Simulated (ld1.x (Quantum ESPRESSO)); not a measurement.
**Configuration tests for No (PAW)**

* Element: No
* Generator: ld1.x (Quantum ESPRESSO) 7.5
* Type: PAW
* Functional: PBEsol
* Relativity: scalar-relativistic
* Frozen core: [Xe] 4f14 5d10
* Valence charge: 24
* Reference configuration: 5f14 6s2 6p6 6d0 7s1.75 7p0.25
* Partial waves: 6s (bound): rcut 1.80, rcutus 2.00 bohr; 7s (bound): rcut 1.80, rcutus 2.00 bohr; 6p (bound): rcut 2.30, rcutus 2.55 bohr; 7p (bound): rcut 2.30, rcutus 2.55 bohr; 6d (bound, empty): rcut 2.35, rcutus 4.06 bohr; 6d channel at 1.25 Ry: rcut 2.35, rcutus 4.06 bohr; 5f (bound): rcut 1.20, rcutus 1.30 bohr; 5f channel at -0.1 Ry: rcut 1.20, rcutus 1.30 bohr
* Local potential: all-electron potential smoothed inside 1.05 bohr (lloc = -1)
* Core correction: a·sin(br)/r model core inside 0.85 bohr
* Augmentation charge: GAUSS, radius 1.15 bohr

Energies are relative to the spin-unpolarised reference configuration 5f14 6s2 6p6 6d0 7s1.75 7p0.25; without spin polarisation the order of configurations can differ from experiment. Not all tests gave a result: test run stopped at test 4 of 7 (negative rho).

Its overlap operator is not positive definite in a basis up to 400 Ry (lowest eigenvalue p -0.54), so the file is unfit for use: the generalised eigenproblem breaks down once the basis is large enough, and its test numbers describe a broken file.

```json
{"valence configuration": "5f14 6s2 6p6 6d0 7s2 7p0", "charge": "0", "ΔE all-electron (eV)": "-0.860", "error AE − PS (meV)": "+0.4"}
{"valence configuration": "5f14 6s2 6p6 6d0 7s1 7p0", "charge": "+1", "ΔE all-electron (eV)": "6.041", "error AE − PS (meV)": "-5.8"}
{"valence configuration": "5f14 6s2 6p6 6d0 7s0 7p0", "charge": "+2", "ΔE all-electron (eV)": "18.882", "error AE − PS (meV)": "-18"}
```

Levels in the configuration 5f14 6s2 6p6 6d0 7s2 7p0:

```
level  all-electron (eV)  pseudo (eV)
   5f             -5.805       -5.806
   6s            -64.107      -64.104
   6p            -25.676      -25.673
   7s             -4.156       -4.156
```

Note: ghost states, extra bound levels that the all-electron valence spectrum of the same l lacks: s at -130.1 eV, d at -19.3 eV (p not tested). A true bound ghost makes a file unfit for plane-wave use.

The run behind this needed 3 s on one thread (processor not recorded).
